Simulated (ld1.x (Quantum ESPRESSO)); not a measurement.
**U (Z = 92) ultrasoft: all-electron and pseudo phase curves**

* Element: uranium (U)
* Generator: ld1.x (Quantum ESPRESSO) 7.5
* Type: ultrasoft
* Functional: PBEsol
* Relativity: scalar-relativistic
* Frozen core: [Xe] 4f14 5d10
* Valence charge: 14
* Reference configuration: 5f3 6s2 6p6 6d1 7s2 7p0
* Partial waves: 6s (bound): rcut 2.25, rcutus 2.45 bohr; 7s (bound): rcut 2.25, rcutus 2.45 bohr; 6p (bound): rcut 2.40, rcutus 2.65 bohr; 7p (bound, empty): rcut 2.40, rcutus 2.65 bohr; 6d (bound): rcut 4.10, rcutus 4.40 bohr; 6d channel at 5.05 Ry: rcut 4.10, rcutus 4.40 bohr; 5f (bound): rcut 1.90, rcutus 2.00 bohr; 5f channel at 0.15 Ry: rcut 1.90, rcutus 2.00 bohr
* Local potential: all-electron potential smoothed inside 2.80 bohr (lloc = -1)
* Core correction: a·sin(br)/r model core, default radius (core density twice the valence density)
* Augmentation charge: PSQ, radius 1.45 bohr

The phase is arctan(r·u′/u) with u = r·R(r), unwrapped; energies in Ry, scanned from -6 to 5 Ry. A pole is an energy at which the radial function vanishes at the test radius. The pseudo phase is shifted by a multiple of π to meet the all-electron one at the reference energy, and phase errors are pseudo minus all-electron; the curves can meet again beyond the range given. Levels narrower than the energy grid can be missing from the lists of poles.

```
channel  radius (bohr)  reference energy (Ry)  poles, all-electron      poles, pseudo  unbroken range about the reference energy with phases within 0.05 rad  phase error 1 Ry above the reference energy (rad)
      s           4.76                  -0.31           0.05, 2.64         0.05, 2.65                                                              below 4.1                                             +0.001
      d           4.76                  -0.17          -0.03, 1.90        -0.79, 0.12                                                           -0.2 to -0.1                                             +1.785
      f           4.76                  -0.25    -0.24, 1.40, 3.80  -0.24, 1.40, 3.84                                                              below 2.4                                             +0.000
```

Note: ghost state, extra bound levels that the all-electron valence spectrum of the same l lacks: d at -12.8 eV (p not tested). A true bound ghost makes a file unfit for plane-wave use. Its overlap operator is not positive definite in a basis up to 400 Ry (lowest eigenvalue p -0.24), so the file is unfit for use: the generalised eigenproblem breaks down once the basis is large enough, and its test numbers describe a broken file.

Phases in the f channel:

| E (Ry) | all-electron | pseudo |
| --- | --- | --- |
| -6.00 | 1.486 | 1.486 |
| -5.48 | 1.483 | 1.483 |
| -4.96 | 1.478 | 1.478 |
| -4.44 | 1.473 | 1.473 |
| -3.92 | 1.467 | 1.467 |
| -3.40 | 1.460 | 1.460 |
| -2.88 | 1.451 | 1.451 |
| -2.36 | 1.440 | 1.440 |
| -1.84 | 1.424 | 1.424 |
| -1.32 | 1.402 | 1.402 |
| -0.80 | 1.363 | 1.363 |
| -0.28 | 1.139 | 1.139 |
| 0.24 | -2.067 | -2.067 |
| 0.76 | -4.141 | -4.141 |
| 1.28 | -4.673 | -4.672 |
| 1.80 | -4.836 | -4.835 |
| 2.32 | -5.375 | -5.352 |
| 2.84 | -7.614 | -7.604 |
| 3.36 | -7.793 | -7.788 |
| 3.88 | -7.864 | -7.858 |
| 4.40 | -7.927 | -7.917 |
| 4.92 | -8.052 | -8.012 |

The phases are scanned on a grid, which can step over a narrow ghost, so a range of agreement may be shorter than given.

Time and hardware: the calculation behind this took 2.2 s of wall time on one thread (processor not recorded).
